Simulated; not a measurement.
Reactions of CH8SeSi2 (`[SiH3]C[Se][SiH3]`).

Program: an electronic-structure code. Geometries: PBE0-D4/def2-TZVP. ΔE: electronic, gas phase. CBS: MP2 limit from def2 TZ/QZ plus the TZ coupled-cluster correction, frozen cores. def2 core potentials past Kr. For Ge, Se, Sn outer-core shells are correlated without core-valence functions, which leaves a few kJ/mol of doubt a bond. Scalar relativity is left out up to krypton. One conformer a species, not always the lowest.

Q: Order these by ΔE at CCSD(T)/CBS, lowest first. (Estimate.)
A. `[SiH3]C[Se][SiH3]` + `[GeH3][SiH2][GeH2][SiH2][GeH3]` → `[SiH3][GeH2][SiH2][GeH2][SiH2][GeH3]` + `[SiH3]C[SeH]`
B. `[SiH3]C[Se][SiH3]` + `NCS` → `[SiH3]NCS` + `[SiH3]C[SeH]`
C. `[SiH3]C[Se][SiH3]` + `OB1N[SiH2]1` → `[SiH3]OB1N[SiH2]1` + `C[Se][SiH3]`
D. `[SiH3]C[Se][SiH3]` + `[NH2][SnH2][OH]` → `[OH][SnH2][NH][SiH3]` + `C[Se][SiH3]`
E. `[SiH3]C[Se][SiH3]` + `F[CH2][AlH][SiH3]` → `F[CH]([SiH3])[AlH][SiH3]` + `[SiH3]C[SeH]`

A: C (-99.9 kJ/mol), D (-68.3 kJ/mol), B (+10.2 kJ/mol), A (+32.8 kJ/mol), E (+66.5 kJ/mol).

Largest T1 diagnostic: 0.013, for `OB1N[SiH2]1`.

Wall-clock times of runs on species here: PBE0-D4/def2-TZVP vibrational analysis (6 runs), 53 s to 4 min each. They ran on 2 threads of Arm Neoverse V1 or Arm Neoverse V2 (where recorded). Some shared hosts; development build.
